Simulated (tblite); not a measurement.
A geometry optimisation, step by step.

Compound: C4H7O2P.
SMILES with atom numbers: `[CH:1]#[C:2][P@:3](=[O:4])([OH:5])[CH2:6][CH3:7]` (hydrogens: H8 on C1; H9 on O5; H10, H11 on C6; H12, H13, H14 on C7)

Computed with GFN2-xTB (tblite), gas phase: L-BFGS steps from a force-field or distance-geometry start until the largest atomic force falls under 0.01 eV/Å. 7 of its 115 geometries are shown.

Step 0: E = -619.4945 eV, largest atomic force 4.077 eV/Å
```
atom  x, y, z in Å  |  force x, y, z in eV/Å
C1      2.082    1.743   -0.184    0.033   0.065  -0.060
C2      1.488    0.789    0.244   -0.104  -0.033  -0.611
P3      0.645   -0.654    0.875    2.114  -1.725   3.029
O4      1.041   -0.877    2.315   -0.551   0.408  -1.986
O5      1.179   -2.001    0.018    0.268   0.869   0.487
C6     -1.146   -0.496    0.691   -1.163  -1.371   0.499
C7     -1.585    0.589   -0.249   -0.902   0.866  -0.131
H8      2.598    2.595   -0.565   -0.211  -0.389   0.263
H9      1.993   -2.411    0.419   -1.268   0.829  -0.311
H10    -1.614   -0.350    1.712    0.879  -0.194  -0.869
H11    -1.517   -1.508    0.355    0.419   0.756   0.225
H12    -2.336    0.192   -0.959    0.585   0.376   0.130
H13    -0.707    1.018   -0.771   -0.790  -0.079   0.151
H14    -2.120    1.371    0.356    0.691  -0.378  -0.815
```

Step 19: E = -619.9459 eV, largest atomic force 0.074 eV/Å
```
atom  x, y, z in Å  |  force x, y, z in eV/Å
C1      2.061    1.721   -0.175    0.009   0.023  -0.005
C2      1.436    0.781    0.232    0.013  -0.043   0.059
P3      0.678   -0.654    0.978   -0.019   0.020   0.022
O4      1.124   -0.922    2.350   -0.024   0.057  -0.011
O5      1.105   -1.858   -0.005    0.046   0.026  -0.050
C6     -1.135   -0.528    0.705    0.007   0.010   0.015
C7     -1.586    0.579   -0.247    0.024  -0.035   0.000
H8      2.580    2.553   -0.558   -0.020  -0.017   0.004
H9      1.827   -2.326    0.421   -0.001  -0.031  -0.028
H10    -1.575   -0.405    1.694   -0.013  -0.033  -0.007
H11    -1.419   -1.514    0.329   -0.021   0.051   0.034
H12    -2.312    0.192   -0.959   -0.025   0.057   0.028
H13    -0.743    0.979   -0.807   -0.011  -0.040  -0.026
H14    -2.041    1.403    0.299    0.035  -0.045  -0.033
```

Step 38: E = -619.9971 eV, largest atomic force 0.232 eV/Å
```
atom  x, y, z in Å  |  force x, y, z in eV/Å
C1      2.011    1.781   -0.107   -0.047  -0.029   0.044
C2      1.378    0.911    0.428    0.077  -0.045  -0.029
P3      0.674   -0.614    1.038    0.017   0.069  -0.028
O4      1.050   -1.026    2.395    0.082   0.000  -0.209
O5      1.231   -1.622   -0.102   -0.020  -0.062   0.155
C6     -1.133   -0.549    0.721    0.035  -0.018   0.019
C7     -1.528    0.511   -0.294   -0.051   0.084  -0.070
H8      2.530    2.577   -0.562   -0.068  -0.020   0.090
H9      1.679   -2.356    0.323    0.011   0.048   0.021
H10    -1.619   -0.393    1.686   -0.028   0.019  -0.048
H11    -1.397   -1.550    0.369   -0.015   0.037   0.014
H12    -2.519    0.292   -0.702    0.167   0.091   0.050
H13    -0.802    0.542   -1.112   -0.195  -0.037   0.121
H14    -1.555    1.496    0.178    0.034  -0.137  -0.131
```

Step 57: E = -620.0592 eV, largest atomic force 0.047 eV/Å
```
atom  x, y, z in Å  |  force x, y, z in eV/Å
C1      1.954    1.835   -0.003    0.010   0.015  -0.016
C2      1.405    0.840    0.381   -0.006   0.001   0.025
P3      0.678   -0.666    0.998    0.006   0.027  -0.011
O4      1.085   -1.038    2.357    0.014   0.001  -0.022
O5      1.165   -1.760   -0.083    0.002  -0.016   0.000
C6     -1.127   -0.527    0.707   -0.024  -0.024   0.017
C7     -1.515    0.495   -0.347   -0.010  -0.035   0.012
H8      2.420    2.708   -0.360   -0.010  -0.012   0.027
H9      1.819   -2.317    0.344   -0.013   0.006  -0.018
H10    -1.579   -0.291    1.671    0.004   0.041   0.023
H11    -1.463   -1.525    0.417    0.002  -0.035   0.009
H12    -2.595    0.489   -0.484    0.006   0.016  -0.038
H13    -1.038    0.263   -1.298    0.001   0.008   0.013
H14    -1.210    1.493   -0.042    0.018   0.007  -0.020
```

Step 76: E = -620.0785 eV, largest atomic force 0.205 eV/Å
```
atom  x, y, z in Å  |  force x, y, z in eV/Å
C1      1.906    1.921    0.177   -0.064  -0.136   0.001
C2      1.335    0.908    0.482    0.145   0.105  -0.023
P3      0.665   -0.663    0.986    0.087  -0.062   0.054
O4      1.196   -1.166    2.258   -0.073  -0.036  -0.073
O5      1.069   -1.626   -0.250    0.060  -0.081   0.178
C6     -1.148   -0.467    0.819    0.012   0.075  -0.047
C7     -1.451    0.350   -0.427    0.133  -0.008  -0.082
H8      2.372    2.811   -0.128    0.005   0.046   0.037
H9      1.691   -2.277    0.092   -0.114   0.130  -0.086
H10    -1.521    0.018    1.726    0.040  -0.065  -0.093
H11    -1.586   -1.469    0.745    0.047   0.104   0.096
H12    -2.518    0.526   -0.531   -0.028  -0.046  -0.043
H13    -1.075   -0.180   -1.302   -0.132   0.033   0.019
H14    -0.937    1.312   -0.390   -0.121  -0.058   0.062
```

Step 95: E = -620.1127 eV, largest atomic force 0.029 eV/Å
```
atom  x, y, z in Å  |  force x, y, z in eV/Å
C1      1.915    1.946    0.289    0.006   0.008  -0.002
C2      1.430    0.882    0.558    0.001   0.011  -0.007
P3      0.686   -0.681    0.979   -0.009   0.004  -0.014
O4      1.187   -1.299    2.210    0.001   0.006   0.007
O5      0.990   -1.596   -0.314    0.013   0.004  -0.002
C6     -1.109   -0.365    0.848   -0.013  -0.006   0.023
C7     -1.462    0.264   -0.489   -0.010  -0.005   0.001
H8      2.340    2.875    0.042    0.020   0.000   0.018
H9      1.656   -2.241   -0.067   -0.008  -0.008   0.008
H10    -1.394    0.283    1.681    0.021  -0.015  -0.009
H11    -1.606   -1.329    0.988    0.013   0.021  -0.015
H12    -2.538    0.393   -0.579   -0.009  -0.004  -0.008
H13    -1.113   -0.367   -1.302   -0.018  -0.009   0.001
H14    -0.984    1.236   -0.585   -0.007  -0.006   0.000
```

Step 114: E = -620.1172 eV, largest atomic force 0.010 eV/Å
```
atom  x, y, z in Å  |  force x, y, z in eV/Å
C1      1.959    1.972    0.353   -0.002   0.000   0.001
C2      1.443    0.907    0.548    0.007   0.005   0.002
P3      0.698   -0.659    0.949   -0.001   0.002  -0.001
O4      1.201   -1.282    2.177   -0.003   0.000   0.002
O5      1.007   -1.569   -0.345   -0.001  -0.003  -0.001
C6     -1.100   -0.346    0.843   -0.004  -0.001   0.002
C7     -1.496    0.219   -0.510   -0.004  -0.002   0.002
H8      2.408    2.905    0.161    0.007  -0.002  -0.003
H9      1.605   -2.267   -0.071    0.002   0.009  -0.003
H10    -1.357    0.340    1.653    0.000  -0.002   0.000
H11    -1.593   -1.301    1.042   -0.002   0.000  -0.002
H12    -2.572    0.372   -0.560   -0.001  -0.001   0.000
H13    -1.202   -0.464   -1.302    0.000  -0.002  -0.001
H14    -1.000    1.172   -0.680    0.001  -0.002   0.000
```

**Question.** Summarise the path.

**Answer.** The energy falls by 60.08 kJ/mol from step 0 to step 114; nine tenths of that is first reached at step 54. It rises by more than 0.2 meV at steps 34 and 47. The largest force goes from 4.077 to 0.010 eV/Å. Among the bonds P3–O5 changes most, from 1.684 to 1.612 Å; the atoms move by 0.789 Å rms after alignment.
